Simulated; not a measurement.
Relaxation path of GeH2 (multiplicity 5). Level of theory: PBE0/def2-TZVP, unrestricted.

```xyz
3

Ge     0.0108    -0.0128     0.7811
H     -0.0118    -1.1001    -0.3914
H      0.0010     1.1128    -0.3897
```
Charge 0, spin multiplicity 5.

Energy above the end point at the optimiser's evaluations (trial steps that it rejected included):

```
evaluation | kcal/mol
        1 | ############################## 61.62
        3 | ############# 27.62
        4 | ######### 17.62
        6 | ## 3.43
        8 |  0.94
       10 |  0.17
       11 |  0.07
       13 |  0.01
       15 |  0.00
       17 |  0.00
       18 |  0.00
       20 |  0.00
```

Distances along the way (Å):

```
evaluation  H2–H3  Ge1–H3
----------  -----  ------
1            2.21    1.62
4            2.06    2.50
8            2.56    3.66
12           3.33    4.71
16           3.69    5.14
20           3.73    5.24
```

Outcome: it ends as separated GeH + H (closest contact H2···H3 3.7 Å), SMILES [GeH].[H]; shallow minimum of a very loose contact (lowest mode 20 cm⁻¹) (Cs). Which piece holds the spin is not read from the run. Distances between the pieces and their soft modes are only loosely converged. At this level the state lies 113.7 kcal/mol above the end found at multiplicity 1. <S²> = 6.00.
